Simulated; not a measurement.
The gradient vanishes at this geometry of [HgH3]−.

```xyz
4

Hg     0.0000     0.0000     0.0000
H     -0.8599     0.0000     1.4895
H     -0.8599     0.0000    -1.4895
H      1.7199     0.0000     0.0000
```
Charge -1, spin multiplicity 1.

### Question
A frequency calculation with MP2/def2-TZVPD with def2 ECPs, restricted, no frozen orbitals as run follows. What does it show?

### Answer
Minimum. Harmonic wavenumbers (cm⁻¹): 352, 352, 652, 1632, 1632, 1756. Spin–orbit coupling is left out, which matters for heavy atoms.
